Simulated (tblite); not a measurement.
Record of a relaxation.

Species: C₇H₁₂BBr.
Bonds: C1–C2, C2–C3, C3–C4, C4–C5, C5–C6, C6–C7 (triple), C7–B8, B8–Br9. Hydrogens: H10, H11, H12 on C1; H13, H14 on C2; H15, H16 on C3; H17, H18 on C4; H19, H20 on C5; H21 on B8.

Computed with GFN2-xTB (tblite), gas phase: L-BFGS steps from a force-field or distance-geometry start until the largest atomic force falls under 0.01 eV/Å. 4 of its 30 geometries are shown.

Step 0: E = -718.4190 eV, largest atomic force 1.716 eV/Å
```
atom  x, y, z in Å  |  force x, y, z in eV/Å
C1     -3.712   -0.027   -0.250   -1.000   0.131  -0.039
C2     -2.349   -0.312    0.332    0.458  -0.354   0.848
C3     -1.223    0.301   -0.508   -0.475   0.458  -0.215
C4      0.148    0.015    0.076   -0.012  -0.691   0.909
C5      1.257    0.627   -0.760    0.639   0.221  -0.256
C6      2.568    0.337   -0.189   -0.492   0.189  -0.275
C7      3.653    0.100    0.289    1.323  -0.350   0.807
B8      5.030   -0.206    0.910   -1.194  -0.521   0.297
Br9     5.150   -1.281    2.592   -0.107   0.955  -1.422
H10    -3.804   -0.450   -1.268    0.025   0.299   0.517
H11    -4.508   -0.487    0.387    0.581   0.376  -0.530
H12    -3.901    1.069   -0.290    0.101  -0.749  -0.057
H13    -2.306    0.097    1.383    0.047  -0.403  -0.943
H14    -2.200   -1.419    0.394   -0.061   0.755   0.020
H15    -1.288   -0.102   -1.541    0.049   0.243   0.467
H16    -1.384    1.407   -0.553    0.122  -0.707  -0.077
H17     0.202    0.426    1.119   -0.033  -0.380  -0.764
H18     0.296   -1.099    0.138   -0.082   0.933   0.018
H19     1.224    0.216   -1.792    0.042   0.255   0.419
H20     1.133    1.732   -0.813    0.091  -0.569  -0.038
H21     6.005    0.118    0.343   -0.023  -0.092   0.313
```

Step 10: E = -718.7151 eV, largest atomic force 0.052 eV/Å
```
atom  x, y, z in Å  |  force x, y, z in eV/Å
C1     -3.723   -0.027   -0.247    0.013  -0.001   0.003
C2     -2.345   -0.314    0.338    0.000   0.006  -0.009
C3     -1.228    0.304   -0.501   -0.006  -0.008   0.008
C4      0.149    0.007    0.089   -0.013   0.010  -0.015
C5      1.278    0.621   -0.749   -0.012   0.000   0.008
C6      2.575    0.339   -0.184    0.025  -0.022   0.037
C7      3.649    0.087    0.315    0.022  -0.004  -0.036
B8      4.986   -0.232    0.896    0.040   0.009   0.002
Br9     5.124   -1.210    2.491   -0.051   0.005  -0.008
H10    -3.806   -0.435   -1.252    0.007   0.001   0.002
H11    -4.499   -0.475    0.370   -0.003  -0.001  -0.001
H12    -3.902    1.045   -0.297    0.005   0.002  -0.001
H13    -2.294    0.083    1.355    0.005  -0.004  -0.010
H14    -2.196   -1.395    0.398    0.003   0.015  -0.003
H15    -1.284   -0.092   -1.520    0.018   0.007   0.022
H16    -1.378    1.386   -0.558    0.016  -0.022   0.002
H17     0.203    0.406    1.106    0.000  -0.015  -0.006
H18     0.295   -1.074    0.148   -0.002   0.013   0.009
H19     1.247    0.225   -1.770   -0.005   0.000   0.010
H20     1.154    1.707   -0.810   -0.012  -0.001   0.001
H21     5.986    0.109    0.381   -0.049   0.010  -0.013
```

Step 19: E = -718.7168 eV, largest atomic force 0.029 eV/Å
```
atom  x, y, z in Å  |  force x, y, z in eV/Å
C1     -3.721   -0.026   -0.247   -0.002   0.002  -0.004
C2     -2.344   -0.313    0.337    0.001   0.000   0.001
C3     -1.225    0.303   -0.500   -0.007  -0.007   0.009
C4      0.149    0.005    0.095   -0.012   0.003  -0.008
C5      1.277    0.618   -0.743   -0.011   0.005  -0.010
C6      2.573    0.336   -0.181    0.019  -0.006   0.000
C7      3.656    0.085    0.299   -0.002   0.007  -0.007
B8      4.988   -0.230    0.890    0.018   0.009  -0.018
Br9     5.095   -1.206    2.487   -0.003   0.003  -0.002
H10    -3.802   -0.434   -1.252    0.001   0.000  -0.011
H11    -4.497   -0.473    0.368   -0.002  -0.003   0.003
H12    -3.899    1.046   -0.298    0.003   0.009  -0.003
H13    -2.292    0.083    1.354    0.003  -0.004  -0.005
H14    -2.195   -1.394    0.397    0.003   0.008   0.001
H15    -1.277   -0.093   -1.518    0.005   0.010   0.021
H16    -1.373    1.386   -0.557    0.008  -0.025   0.000
H17     0.201    0.403    1.111    0.000  -0.020  -0.009
H18     0.294   -1.077    0.151   -0.004   0.015   0.017
H19     1.247    0.223   -1.763   -0.013  -0.008  -0.009
H20     1.152    1.704   -0.805   -0.007   0.012   0.008
H21     5.985    0.117    0.376    0.002  -0.012   0.026
```

Step 29: E = -718.7176 eV, largest atomic force 0.010 eV/Å
```
atom  x, y, z in Å  |  force x, y, z in eV/Å
C1     -3.719   -0.023   -0.251   -0.006   0.002  -0.004
C2     -2.344   -0.314    0.338   -0.004  -0.002   0.004
C3     -1.223    0.300   -0.496    0.001  -0.005   0.008
C4      0.149    0.001    0.101    0.005   0.001  -0.002
C5      1.273    0.616   -0.741    0.005   0.000  -0.003
C6      2.575    0.335   -0.191    0.004   0.003  -0.007
C7      3.666    0.091    0.277   -0.002   0.000   0.005
B8      4.992   -0.225    0.882   -0.001   0.001  -0.002
Br9     5.070   -1.201    2.482   -0.006  -0.002   0.002
H10    -3.798   -0.430   -1.256    0.004  -0.004  -0.006
H11    -4.498   -0.470    0.362   -0.005   0.001   0.000
H12    -3.895    1.049   -0.301    0.002   0.006   0.003
H13    -2.293    0.083    1.355   -0.004   0.000   0.003
H14    -2.196   -1.395    0.398   -0.005  -0.003   0.001
H15    -1.272   -0.096   -1.514   -0.001   0.003   0.009
H16    -1.368    1.383   -0.554    0.000  -0.009   0.000
H17     0.201    0.397    1.118    0.003   0.004  -0.005
H18     0.294   -1.080    0.161    0.003   0.004  -0.005
H19     1.232    0.223   -1.762    0.004  -0.001  -0.001
H20     1.145    1.702   -0.798    0.003  -0.001   0.004
H21     6.000    0.117    0.389   -0.001   0.003  -0.004
```

**Question.** Summarise the path.

**Answer.** The energy falls by 0.2986 eV from step 0 to step 29; nine tenths of that is first reached at step 4. It falls at every step. The largest force goes from 1.716 to 0.010 eV/Å. Among the bonds B8–Br9 changes most, from 2.001 to 1.876 Å; the atoms move by 0.045 Å rms after alignment.

**Question.** Follow the three bonds and two angles with the largest change from start to end.

**Answer.** 
```json
{"step": "0", "E above end (eV)": "0.2986", "largest force (eV/Å)": "1.716", "B8–Br9 (Å)": "2.001", "C7–B8 (Å)": "1.541", "C2–H13 (Å)": "1.129", "C7–B8–H21 (°)": "119.6", "Br9–B8–H21 (°)": "120.3"}
{"step": "1", "E above end (eV)": "0.1627", "largest force (eV/Å)": "2.601", "B8–Br9 (Å)": "1.970", "C7–B8 (Å)": "1.506", "C2–H13 (Å)": "1.105", "C7–B8–H21 (°)": "119.5", "Br9–B8–H21 (°)": "119.5"}
{"step": "3", "E above end (eV)": "0.0334", "largest force (eV/Å)": "0.595", "B8–Br9 (Å)": "1.904", "C7–B8 (Å)": "1.501", "C2–H13 (Å)": "1.089", "C7–B8–H21 (°)": "119.4", "Br9–B8–H21 (°)": "118.7"}
{"step": "4", "E above end (eV)": "0.0140", "largest force (eV/Å)": "0.257", "B8–Br9 (Å)": "1.882", "C7–B8 (Å)": "1.499", "C2–H13 (Å)": "1.092", "C7–B8–H21 (°)": "119.7", "Br9–B8–H21 (°)": "118.5"}
{"step": "5", "E above end (eV)": "0.0093", "largest force (eV/Å)": "0.209", "B8–Br9 (Å)": "1.875", "C7–B8 (Å)": "1.497", "C2–H13 (Å)": "1.092", "C7–B8–H21 (°)": "120.3", "Br9–B8–H21 (°)": "118.3"}
{"step": "6", "E above end (eV)": "0.0062", "largest force (eV/Å)": "0.131", "B8–Br9 (Å)": "1.873", "C7–B8 (Å)": "1.495", "C2–H13 (Å)": "1.092", "C7–B8–H21 (°)": "121.0", "Br9–B8–H21 (°)": "117.9"}
{"step": "8", "E above end (eV)": "0.0036", "largest force (eV/Å)": "0.072", "B8–Br9 (Å)": "1.875", "C7–B8 (Å)": "1.491", "C2–H13 (Å)": "1.093", "C7–B8–H21 (°)": "121.9", "Br9–B8–H21 (°)": "117.4"}
{"step": "9", "E above end (eV)": "0.0030", "largest force (eV/Å)": "0.058", "B8–Br9 (Å)": "1.876", "C7–B8 (Å)": "1.492", "C2–H13 (Å)": "1.093", "C7–B8–H21 (°)": "122.0", "Br9–B8–H21 (°)": "117.4"}
{"step": "10", "E above end (eV)": "0.0025", "largest force (eV/Å)": "0.052", "B8–Br9 (Å)": "1.876", "C7–B8 (Å)": "1.492", "C2–H13 (Å)": "1.093", "C7–B8–H21 (°)": "122.0", "Br9–B8–H21 (°)": "117.5"}
{"step": "11", "E above end (eV)": "0.0022", "largest force (eV/Å)": "0.054", "B8–Br9 (Å)": "1.876", "C7–B8 (Å)": "1.493", "C2–H13 (Å)": "1.092", "C7–B8–H21 (°)": "121.9", "Br9–B8–H21 (°)": "117.7"}
{"step": "13", "E above end (eV)": "0.0016", "largest force (eV/Å)": "0.034", "B8–Br9 (Å)": "1.875", "C7–B8 (Å)": "1.492", "C2–H13 (Å)": "1.092", "C7–B8–H21 (°)": "121.7", "Br9–B8–H21 (°)": "118.1"}
{"step": "14", "E above end (eV)": "0.0014", "largest force (eV/Å)": "0.028", "B8–Br9 (Å)": "1.875", "C7–B8 (Å)": "1.492", "C2–H13 (Å)": "1.092", "C7–B8–H21 (°)": "121.6", "Br9–B8–H21 (°)": "118.3"}
{"step": "15", "E above end (eV)": "0.0012", "largest force (eV/Å)": "0.031", "B8–Br9 (Å)": "1.875", "C7–B8 (Å)": "1.491", "C2–H13 (Å)": "1.092", "C7–B8–H21 (°)": "121.5", "Br9–B8–H21 (°)": "118.5"}
{"step": "16", "E above end (eV)": "0.0012", "largest force (eV/Å)": "0.028", "B8–Br9 (Å)": "1.875", "C7–B8 (Å)": "1.491", "C2–H13 (Å)": "1.093", "C7–B8–H21 (°)": "121.5", "Br9–B8–H21 (°)": "118.5"}
{"step": "18", "E above end (eV)": "0.0010", "largest force (eV/Å)": "0.028", "B8–Br9 (Å)": "1.875", "C7–B8 (Å)": "1.491", "C2–H13 (Å)": "1.093", "C7–B8–H21 (°)": "121.4", "Br9–B8–H21 (°)": "118.6"}
{"step": "19", "E above end (eV)": "0.0008", "largest force (eV/Å)": "0.029", "B8–Br9 (Å)": "1.875", "C7–B8 (Å)": "1.491", "C2–H13 (Å)": "1.093", "C7–B8–H21 (°)": "121.5", "Br9–B8–H21 (°)": "118.6"}
{"step": "20", "E above end (eV)": "0.0007", "largest force (eV/Å)": "0.029", "B8–Br9 (Å)": "1.875", "C7–B8 (Å)": "1.491", "C2–H13 (Å)": "1.092", "C7–B8–H21 (°)": "121.6", "Br9–B8–H21 (°)": "118.6"}
{"step": "21", "E above end (eV)": "0.0006", "largest force (eV/Å)": "0.027", "B8–Br9 (Å)": "1.875", "C7–B8 (Å)": "1.491", "C2–H13 (Å)": "1.092", "C7–B8–H21 (°)": "121.7", "Br9–B8–H21 (°)": "118.6"}
{"step": "23", "E above end (eV)": "0.0003", "largest force (eV/Å)": "0.025", "B8–Br9 (Å)": "1.876", "C7–B8 (Å)": "1.491", "C2–H13 (Å)": "1.092", "C7–B8–H21 (°)": "121.9", "Br9–B8–H21 (°)": "118.5"}
{"step": "24", "E above end (eV)": "0.0002", "largest force (eV/Å)": "0.016", "B8–Br9 (Å)": "1.876", "C7–B8 (Å)": "1.491", "C2–H13 (Å)": "1.092", "C7–B8–H21 (°)": "122.0", "Br9–B8–H21 (°)": "118.4"}
{"step": "25", "E above end (eV)": "0.0002", "largest force (eV/Å)": "0.017", "B8–Br9 (Å)": "1.876", "C7–B8 (Å)": "1.491", "C2–H13 (Å)": "1.093", "C7–B8–H21 (°)": "122.0", "Br9–B8–H21 (°)": "118.4"}
{"step": "26", "E above end (eV)": "0.0001", "largest force (eV/Å)": "0.014", "B8–Br9 (Å)": "1.876", "C7–B8 (Å)": "1.491", "C2–H13 (Å)": "1.093", "C7–B8–H21 (°)": "122.1", "Br9–B8–H21 (°)": "118.3"}
{"step": "28", "E above end (eV)": "0.0000", "largest force (eV/Å)": "0.014", "B8–Br9 (Å)": "1.876", "C7–B8 (Å)": "1.491", "C2–H13 (Å)": "1.092", "C7–B8–H21 (°)": "122.1", "Br9–B8–H21 (°)": "118.3"}
{"step": "29", "E above end (eV)": "0.0000", "largest force (eV/Å)": "0.010", "B8–Br9 (Å)": "1.876", "C7–B8 (Å)": "1.491", "C2–H13 (Å)": "1.092", "C7–B8–H21 (°)": "122.1", "Br9–B8–H21 (°)": "118.3"}
```

What follows is the cost of the whole relaxation. On Arm Neoverse V1, one thread, on a shared host, this took 0.26 s.
